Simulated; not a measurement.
A made-up structure of C2H5BN (charge -1), closed shell:

B1  (0.256, 1.781, 0.365)
C2  (-0.130, 0.464, -0.148)
N3  (0.318, -0.725, 0.373)
C4  (-0.046, -1.856, -0.108)
H5  (-0.182, 2.796, -0.148)
H6  (1.014, 1.907, 1.305)
H7  (0.844, -0.773, 1.246)
H8  (-0.737, -1.941, -0.964)
H9  (0.329, -2.781, 0.331)
(Å)

It is relaxed with PBE-D4/def2-SVPD and then PBE0-D4/def2-TZVPD. Atoms count as bonded within 1.22 times the sum of their covalent radii (H–H: 0.88 Å). The end point is not checked to be a true minimum.

**Question.** Does its bonding change? (Judge from chemistry; the calculation decides.)

**Answer.** By the calculation: No: no bond forms or breaks.

Where it ends: The first stage lowers the energy by 0.47 eV in 9 steps. It ends as C₂H₅BN ([BH2][C][NH][CH2]), total charge -1:
```xyz
9
angstrom
B 0.2309 1.7050 0.3638
C -0.3019 0.5131 -0.3515
N 0.1757 -0.6085 0.2243
C -0.0261 -1.8827 -0.0723
H -0.0090 2.8638 0.0921
H 0.9940 1.5161 1.3310
H 0.8118 -0.4803 1.0403
H -0.6730 -2.1172 -0.9057
H 0.4627 -2.6383 0.5291
```

Labels in which every atom is bracketed show which atoms are joined, not bond orders.

For scale, one of the runs: PBE0-D4/def2-TZVPD relaxation, 193 basis functions, launched by `dft run in.yaml --threads 2 --pin off --events-out ev --progress --plain --max-ram 4352MiB`. Hardware: 2 CPU threads of an Arm Neoverse V1, shared host. Wall time about 28 s.
